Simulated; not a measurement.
Values are calculated unless marked as measured or tabulated.
Task: All-electron atom: the americium ion Am23+ in [Xe] 4f14 5d4. Code: a radial shooting solver on a logarithmic mesh with Libxc functionals. Model: non-relativistic Kohn-Sham, PBE, spin-polarised, spherical densities, point nucleus; open shells are filled with parallel spins first (spin-orbit coupling, left out, can overturn this in heavy ions); relativity is left out, which matters for an element this heavy. Some entries of the table are withheld. Estimate them.

| orbital | occ. | eigenvalue (eV) | <r> (bohr) | <1/r> (bohr^-1) |
|---|---|---|---|---|
| 1s up | 1 | -107935.4 | 0.01591 | 94.44 |
| 1s down | 1 | -107935.3 | 0.01591 | 94.44 |
| 2s up | 1 | -19296.83 | 0.06652 | 22.43 |
| 2s down | 1 | -19295.45 | 0.06652 | 22.43 |
| 2p up | 3 | -18708.18 | 0.05607 | 22.47 |
| 2p down | 3 | -18707.11 | 0.05607 | 22.47 |
| 3s up | 1 | -5316.057 | 0.1651 | 8.862 |
| 3s down | 1 | -5315.438 | 0.1651 | 8.863 |
| 3p up | 3 | -5026.569 | 0.1564 | 8.829 |
| 3p down | 3 | -5025.974 | 0.1564 | 8.829 |
| 3d up | 5 | -4486.517 | 0.1353 | 8.784 |
| 3d down | 5 | -4485.598 | 0.1353 | 8.783 |
| 4s up | 1 | -1752.253 | 0.3489 | 4.057 |
| 4s down | 1 | -1751.338 | 0.3488 | 4.058 |
| 4p up | 3 | -1616.913 | 0.3475 | 3.985 |
| 4p down | 3 | -1615.904 | 0.3473 | 3.985 |
| 4d up | 5 | -1364.481 | 0.3417 | 3.844 |
| 4d down | 5 | -1363.234 | 0.3415 | 3.845 |
| 4f up | 7 | -1014.050 | 0.3242 | 3.629 |
| 4f down | 7 | -1012.762 | 0.3238 | 3.631 |
| 5s up | 1 | -759.0028 | 0.6779 | 2.019 |
| 5s down | 1 | -752.6092 | 0.6773 | 2.023 |
| 5p up | 3 | -701.9527 | (1) | 1.953 |
| 5p down | 3 | -695.5233 | (2) | 1.956 |
| 5d up | 4 | -599.1292 | 0.7305 | 1.820 |
| 5d down | 0 | -592.7293 | 0.7310 | 1.820 |

Result: 
(1) 5p up <r> (bohr): 0.6945
(2) 5p down <r> (bohr): 0.6942

Run time: the run behind this took 0.21 s (wall time) on one thread (processor not recorded).
